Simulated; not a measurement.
At, 85 electrons, occupied as [Xe] 4f14 5d9.5 6s2 6p5.5 (fractional occupations, a model configuration).

Calculated with a radial shooting solver on a logarithmic mesh with Libxc functionals: Dirac Kohn-Sham, PBE, spin-unpolarised, spherical densities, point nucleus; open shells are shared between the two j in proportion to 2j + 1.

Energy parts (eV):
part                       energy
total                  -623876.14
kinetic                 736925.25
electron-nucleus      -1587598.79
Hartree                 238104.54
exchange-correlation    -11307.14

Orbitals (lengths in bohr, moments of r in powers of bohr):
| orbital | occ. | eigenvalue (eV) | <1/r> | <r^2> | <r^4> | small-component weight |
|---|---|---|---|---|---|---|
| 1s1/2 | 2 | -95761.55 | 107.4 | 0.0003248 | 2.949e-07 | 1.06e-01 |
| 2s1/2 | 2 | -17346.10 | 26.72 | 0.004850 | 0.00004160 | 2.47e-02 |
| 2p1/2 | 2 | -16677.66 | 26.64 | 0.003395 | 0.00002434 | 2.48e-02 |
| 2p3/2 | 4 | -14076.90 | 20.80 | 0.004571 | 0.00004102 | 2.15e-02 |
| 3s1/2 | 2 | -4233.844 | 9.780 | 0.03139 | 0.001493 | 8.35e-03 |
| 3p1/2 | 2 | -3931.920 | 9.682 | 0.02843 | 0.001286 | 8.30e-03 |
| 3p3/2 | 4 | -3345.591 | 8.149 | 0.03470 | 0.001886 | 7.36e-03 |
| 3d3/2 | 4 | -2855.733 | 8.051 | 0.02633 | 0.001222 | 7.25e-03 |
| 3d5/2 | 6 | -2732.488 | 7.719 | 0.02801 | 0.001368 | 7.00e-03 |
| 4s1/2 | 2 | -999.4380 | 4.167 | 0.1489 | 0.03191 | 2.92e-03 |
| 4p1/2 | 2 | -867.0909 | 4.055 | 0.1503 | 0.03330 | 2.82e-03 |
| 4p3/2 | 4 | -720.6626 | 3.526 | 0.1802 | 0.04773 | 2.46e-03 |
| 4d3/2 | 4 | -506.6404 | 3.335 | 0.1847 | 0.05334 | 2.26e-03 |
| 4d5/2 | 6 | -479.3447 | 3.218 | 0.1947 | 0.05922 | 2.17e-03 |
| 4f5/2 | 6 | -200.4707 | 2.906 | 0.2043 | 0.07869 | 1.81e-03 |
| 4f7/2 | 8 | -193.9747 | 2.862 | 0.2100 | 0.08311 | 1.78e-03 |
| 5s1/2 | 2 | -188.6586 | 1.773 | 0.6955 | 0.6879 | 8.38e-04 |
| 5p1/2 | 2 | -141.3521 | 1.655 | 0.7811 | 0.8883 | 7.49e-04 |
| 5p3/2 | 4 | -111.3778 | 1.462 | 0.9480 | 1.314 | 6.33e-04 |
| 5d3/2 | 3.8 | -44.0178 | 1.206 | 1.372 | 3.024 | 4.48e-04 |
| 5d5/2 | 5.7 | -40.0318 | 1.162 | 1.466 | 3.469 | 4.23e-04 |
| 6s1/2 | 2 | -20.1804 | 0.6748 | 4.201 | 26.69 | 1.56e-04 |
| 6p1/2 | 1.83333 | -9.4866 | 0.5558 | 6.179 | 62.38 | 1.05e-04 |
| 6p3/2 | 3.66667 | -6.3266 | 0.4747 | 8.330 | 116.8 | 7.73e-05 |

The highest occupied level is 6p3/2 at -6.327 eV. The density falls to 0.001 e/bohr^3 at r = 4.64 bohr. Summed over all electrons, <r^2> = 77.29 bohr^2, which gives a Langevin (diamagnetic) susceptibility term of -61.2 x 10^-6 cm^3/mol.

Time and hardware: the run behind this needed 0.18 s of wall time on one thread (processor not recorded).
